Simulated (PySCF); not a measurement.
## Deprotonation enthalpy (ΔH): calculation against experiment

These are calculated values, ωB97X-D3(BJ)/ma-def2-TZVP in PySCF (grid level 2) at geometries from PBE0-D3(BJ)/ma-def2-SVP. ωB97X-D3(BJ) is ωB97X-V with D3(BJ) in place of VV10. Zero-point and thermal terms (298.15 K, 1 bar) come from unscaled GFN2-xTB harmonic frequencies, with soft modes damped to free rotors in the entropy. These were taken at the GFN2-xTB minima.

```tsv
molecule	computed / kJ/mol	measured / kJ/mol	difference
4,4,4-trifluorobutyric acid, O=C(O)CCC(F)(F)F (C4H5F3O2)	1420	1408	12
4-aminobenzonitrile, N#Cc1ccc(N)cc1 (C7H6N2)	1477	1459	18
2-trifluoromethyl-2-propanol, CC(C)(O)C(F)(F)F (C4H7F3O)	1524	1507	17
3,3-dimethylbutyraldehyde, CC(C)(C)CC=O (C6H12O)	1529	1509	20
Nc1ccc(F)cc1F (C6H5F2N)	1530	1510	20
3-fluorotoluene, Cc1cccc(F)c1 (C7H7F)	1594	1570	24
1,2,3-trifluorobenzene, Fc1cccc(F)c1F (C6H3F3)	1594	1571	23
Cc1ccc(F)cc1 (C7H7F)	1618	1588	30
allyltrimethylsilane, C=CC[Si](C)(C)C (C6H14Si)	1590	1592	-2
m-xylene, Cc1cccc(C)c1 (C8H10)	1620	1594	26
p-xylene, Cc1ccc(C)cc1 (C8H10)	1628	1598	30
```

Measured values: NIST Chemistry WebBook, evaluated or the median of agreeing entries. Evaluated proton affinities, basicities and acidities carry uncertainties of about 8 kJ/mol, some more. Mean signed difference 19.8 kJ/mol, mean absolute 20.2 kJ/mol, over these rows.

4-fluorotoluene, m-xylene, p-xylene: the gap is larger than usual, and may come from another state, site, conformer or species, from the functional or basis, or from an outlying measurement.

Q: What do calculation and experiment give for resorcinol, `Oc1cccc(O)c1` (C6H6O2)?

A: Computed 1466 kJ/mol, measured 1447 kJ/mol.

Time and hardware: 12 timed runs behind this (inputs of 12 to 21 atoms) took 5.3 to 19 min of wall time each (median 12 min), on one thread of various AMD EPYC, Arm Neoverse and Intel Xeon processors. The hosts were shared with other jobs, which can slow a run.
